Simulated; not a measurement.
Results of a calculation; reference values are marked as such.
Correlation energies from several functionals, in hartree. Species: Ac+ [Rn] 7s2; Sc9+ [Ne] 3s2; Sc14+ [He] 2s2 2p3; Rg [Rn] 5f14 6d10 7s1. Level of theory: non-relativistic Kohn-Sham, PBE, spin-polarised, spherical densities, point nucleus (a radial shooting solver on a logarithmic mesh with Libxc functionals). Every spin shell is full or empty, so the densities are truly spherical. Functionals are evaluated on that one density, not self-consistently.

functional      Ac+      Sc9+     Sc14+       Rg
PW92        -9.2524   -1.1474  -0.66624  -12.087
VWN5        -9.2886   -1.1528  -0.66940  -12.133
PZ          -9.2640   -1.1466  -0.65420  -12.103
Wigner      -4.7472  -0.64693  -0.29428  -6.0209
Chachiyo    -9.1552   -1.1317  -0.64626  -11.967
P86         -6.1499  -0.57069  -0.30682  -8.2115
PW91        -5.8601  -0.53718  -0.26463  -7.8488
AM05        -8.7299   -1.0355  -0.59734  -11.469
OP (B88)    -4.6903  -0.53825  -0.27244  -6.1180
TPSS        -5.4614  -0.47522  -0.22472  -7.3429
revTPSS     -5.5085  -0.48498  -0.22988  -7.3933
SCAN        -5.5102  -0.48139  -0.22568  -7.4014
r2SCAN      -5.5308  -0.48630  -0.22782  -7.4001
B95         -6.8207  -0.62317  -0.31188  -9.1889
Tao-Mo      -5.3459  -0.43169  -0.19265  -7.2214

Timing: 4 timed runs behind this took 0.14 to 0.54 s of wall time each, on one thread (processor not recorded).
